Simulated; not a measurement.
Task: All-electron atom: Cm II in [Rn] 5f7 7s2 (the NIST ground configuration). All-electron calculation, Dirac Kohn-Sham, PBE, spin-unpolarised, spherical densities, finite nucleus; open shells fill j = l - 1/2 first; Fermi nuclear charge, rms radius 5.8153 fm. Program: a radial shooting solver on a logarithmic mesh with Libxc functionals. Some entries of the table are withheld. Estimate them.

orbital  occ.  eigenvalue (hartree)  <r^2> (bohr^2)
1s1/2       2             -4717.465       0.0002319
2s1/2       2             -895.9273        0.003390
2p1/2       2                   (1)        0.002309
2p3/2       4                   (2)        0.003469
3s1/2       2             -229.5388         0.02196
3p1/2       2             -215.7862             (3)
3p3/2       4             -175.2121             (4)
3d3/2       4             -153.3382         0.01916
3d5/2       6             -145.3092         0.02076
4s1/2       2             -60.21496          0.1009
4p1/2       2             -53.88373         0.09998
4p3/2       4             -43.07888          0.1265
4d3/2       4             -32.99038          0.1245
4d5/2       6             -31.03224          0.1327
4f5/2       6             -17.74974             (5)
4f7/2       8             -17.22108             (6)
5s1/2       2             -13.91362          0.4220
5p1/2       2             -11.36677             (7)
5p3/2       4              -8.67904             (8)
5d3/2       4              -4.93264          0.7089
5d5/2       6              -4.53138          0.7595
6s1/2       2              -2.32064           2.031
6p1/2       2              -1.56558           2.526
6p3/2       4              -1.12749           3.434
5f5/2       6              -0.54626           1.791
5f7/2       1              -0.49510           1.916
7s1/2       2                   (9)            (10)

Result: 
(1) 2p1/2 eigenvalue (hartree): -866.3215
(2) 2p3/2 eigenvalue (hartree): -692.1656
(3) 3p1/2 <r^2> (bohr^2): 0.01961
(4) 3p3/2 <r^2> (bohr^2): 0.02568
(5) 4f5/2 <r^2> (bohr^2): 0.1232
(6) 4f7/2 <r^2> (bohr^2): 0.1271
(7) 5p1/2 <r^2> (bohr^2): 0.4535
(8) 5p3/2 <r^2> (bohr^2): 0.5740
(9) 7s1/2 eigenvalue (hartree): -0.38492
(10) 7s1/2 <r^2> (bohr^2): 13.61

The calculation behind this needed 0.28 s on one thread (processor not recorded).
